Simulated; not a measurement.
Values are calculated unless marked as measured or tabulated.
All-electron atom: Bi II in [Hg] 6p1 7s1 (not the ground configuration).

Code: a radial shooting solver on a logarithmic mesh with Libxc functionals. Model: Dirac Kohn-Sham, OLYP, spin-unpolarised, spherical densities, finite nucleus; open shells fill j = l - 1/2 first; Fermi nuclear charge, rms radius 5.5211 fm.

Energy parts (hartree):
total: -21581.7762
kinetic: 25206.5118
electron-nucleus: -54654.0811
Hartree: 8271.6038
exchange-correlation: -405.8107

Orbitals (lengths in bohr, moments of r in powers of bohr; <r^-3> diverges for s and p1/2; r(max) is where P^2 peaks; r(90%) holds 90 % of the orbital's charge):
orbital  occ.  eigenvalue (hartree)    r(max)  <r^-3>  r(90%)       <r^4>
1s1/2       2             -3324.168  0.009662       -  0.0290   3.335e-07
2s1/2       2             -597.4194   0.05643       -   0.103  0.00004750
2p1/2       2             -574.3194   0.04119       -  0.0902  0.00002789
2p3/2       4             -489.1040   0.04902   24410   0.102  0.00004563
3s1/2       2             -144.5690    0.1588       -   0.252    0.001710
3p1/2       2             -134.0674    0.1478       -   0.244    0.001477
3p3/2       4             -114.9809    0.1636    5795   0.266    0.002120
3d3/2       4             -97.68598    0.1268    1020   0.240    0.001383
3d5/2       6             -93.63359    0.1311   827.9   0.247    0.001540
4s1/2       2             -33.51432    0.3563       -   0.540     0.03713
4p1/2       2             -28.93593    0.3535       -   0.548     0.03896
4p3/2       4             -24.22575    0.3855    1437   0.597     0.05497
4d3/2       4             -16.75570    0.3761   230.5   0.619     0.06263
4d5/2       6             -15.87506    0.3857   182.6   0.635     0.06932
4f5/2       6              -6.16754    0.3393   40.82   0.692      0.1005
4f7/2       8              -5.96469    0.3437   38.63   0.701      0.1062
5s1/2       2              -6.21130    0.7713       -    1.18      0.8594
5p1/2       2              -4.62040    0.8065       -    1.27       1.145
5p3/2       4              -3.71119    0.8827   273.4    1.40       1.692
5d3/2       4              -1.48610     1.015   30.06    1.80       4.564
5d5/2       6              -1.37417     1.045   23.21    1.86       5.263
6s1/2       2              -0.90467     1.835       -    3.00       35.12
6p1/2       1              -0.56026     2.114       -    3.65       76.72
6p3/2       0              -0.46436     2.363   27.95    4.13       123.8
6d3/2       0              -0.16204     4.350   1.091    7.67        1436
6d5/2       0              -0.15798     4.504  0.8560    7.87        1583
7s1/2       1              -0.22071     4.899       -    7.67        1491
7p1/2       0              -0.15537     5.810       -    9.53        3451
7p3/2       0              -0.14094     6.449   4.536    10.3        4733

The highest occupied level is 7s1/2 at -6.006 eV. The configuration is held as typed, so some empty levels lie below it. The density falls to 0.001 e/bohr^3 at r = 4.89 bohr.

Cost: the calculation behind this needed 0.16 s of wall time on one thread (processor not recorded).
